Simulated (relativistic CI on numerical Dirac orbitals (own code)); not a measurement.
Th60+: computed level list

Calculated at this level of theory: Dirac-Coulomb-Breit CI, KLI orbitals optimised for each configuration, a model potential for QED, unscaled Slater integrals (own radial code, finite nucleus).

CI space (outside the closed core [Ar]): 3d10 4s2, 3d10 4s 4p, 3d10 4p2, 3d10 4s 4d, 3d10 4s 4f, 3d10 4d2, 3d10 4p 4d, 3d10 4f2, 3d10 4p 4f, 3d10 4d 4f, 3d10 4s 5s, 3d10 4s 5p, 3d10 4s 5d, 3d10 4s 5f, 3d10 4s 5g, 3d10 4s 6s, 3d10 4s 6p, 3d10 4s 6d, 3d10 4s 6f, 3d9 4s2 4p, 3d10 4s 7s, 3d9 4s2 4d, 3d9 4s2 4f, 3d9 4s2 5s, 3d9 4s2 5p, 3d9 4s2 5d. Double excitations out of closed p, d and f shells are left out; levels of such configurations are missing from the list, as are those of other unlisted configurations, and high levels can miss mixing partners. These lack a partner that the ground configuration has and come out too high: 3d9 4s2 4p, 3d9 4s2 4d, 3d9 4s2 4f, 3d9 4s2 5s, 3d9 4s2 5p.

```
No.  Configuration  Term  J   E (eV)    %  Next component (%)  Lifetime (s)
  1       3d10 4s2    1S  0     0.00  100                                  
  2     3d10 4s 4p   3P°  0   125.08  100                                  
  3     3d10 4s 4p   3P°  1   135.57   72              28 1P°      2.75e-11
  4       3d10 4p2    3P  0   285.21   68               31 1S      4.80e-12
  5     3d10 4s 4p   3P°  2   409.35  100                          8.87e-09
  6     3d10 4s 4p   1P°  1   432.04   71              28 3P°      2.88e-13
  7       3d10 4p2    3P  1   560.30  100                          3.75e-13
  8       3d10 4p2    1D  2   562.00   63               32 3P      6.43e-13
  9     3d10 4s 4d    3D  1   625.95  100                          2.66e-13
 10     3d10 4s 4d    3D  2   632.44   72               25 1D      2.17e-13
 11     3d10 4s 4d    3D  3   684.24  100                          1.28e-12
 12     3d10 4s 4d    1D  2   695.57   70               27 3D      1.01e-12
 13     3d10 4p 4d   3F°  2   757.47   75              20 1D°      8.39e-12
 14     3d10 4p 4d   3D°  1   781.41   52              30 1P°      1.99e-13
 15     3d10 4p 4d   3P°  2   829.05   48              34 3D°      1.18e-12
 16     3d10 4p 4d   3F°  3   829.67   50              27 1F°      1.58e-12
 17       3d10 4p2    3P  2   848.46   64               35 1D      1.92e-13
 18       3d10 4p2    1S  0   859.72   68               31 3P      2.05e-13
 19     3d10 4s 4f   3F°  2   908.43  100                          1.49e-12
 20     3d10 4s 4f   3F°  3   909.31   71              28 1F°      2.03e-12
 21     3d10 4s 4f   3F°  4   924.67  100                          2.87e-12
 22     3d10 4s 4f   1F°  3   930.97   69              28 3F°      2.29e-12
 23     3d10 4p 4f    3G  3  1046.54   73               19 1F      1.42e-12
 24     3d10 4p 4d   3D°  2  1051.73   51              25 1D°      1.62e-13
 25     3d10 4p 4f    3F  2  1054.86   47               31 1D      1.43e-12
 26     3d10 4p 4d   3P°  0  1055.98  100                          1.64e-13
 27     3d10 4p 4d   3P°  1  1057.74   59              37 3D°      1.62e-13
 28     3d10 4p 4d   3F°  3  1059.63   48              33 1F°      1.61e-13
 29     3d10 4p 4f    3D  3  1067.91   53               31 3F      2.01e-12
 30     3d10 4p 4f    3G  4  1068.86   43               31 1G      2.67e-12
 31     3d10 4p 4d   3F°  4  1100.72  100                          3.99e-13
 32     3d10 4p 4d   3P°  2  1109.03   46              40 1D°      3.25e-13
 33     3d10 4p 4d   3D°  3  1124.44   60              39 1F°      2.59e-13
 34     3d10 4p 4d   1P°  1  1128.66   65              23 3P°      2.95e-13
 35       3d10 4d2    3F  2  1261.47   72               24 1D      1.37e-13
 36       3d10 4d2    3P  0  1274.12   68               32 1S      1.39e-13
 37       3d10 4d2    3F  3  1314.24   83     9 3d10 4p 4f 3F      2.60e-13
 38       3d10 4d2    1G  4  1315.26   55    17 3d10 4p 4f 3G      3.04e-13
 39       3d10 4d2    3P  2  1320.19   39               28 1D      2.45e-13
 40       3d10 4d2    3P  1  1325.48  100                          2.25e-13
 41     3d10 4p 4f    3F  3  1332.65   33               31 1F      2.86e-13
 42     3d10 4p 4f    3D  2  1337.09   43               40 3F      2.89e-13
 43     3d10 4p 4f    3D  1  1338.93  100                          3.07e-13
 44     3d10 4p 4f    3F  4  1341.47   53               34 3G      3.21e-13
 45     3d10 4p 4f    3G  5  1348.80  100                          3.82e-13
```

Energies count from the lowest computed level; ° marks odd parity; lifetimes are radiative, by E1, M1, E2, M2, E3 decay to levels of this space only; some are left blank where a channel outside the calculation adds to the decay or the decay crosses a small, uncertain gap.

The mean weight of the leading LS term, summed over parents, in these 45 levels is 71 %, and that of the leading jj configuration (from the same eigenvectors) 96 %, so jj coupling describes them better and the LS labels are nominal.

At this charge energies of transitions that change n are usually good to better than 1 %, and those within a shell (Δn = 0) to a few per cent.

LS names give the leading component of a level, which can be under half, so a name can repeat, a term be missing and a line seem to break the LS rules.

The run behind this took 1.5 s of wall time on one thread of Intel Xeon 6975P-C (Granite Rapids). The host was shared with other jobs.
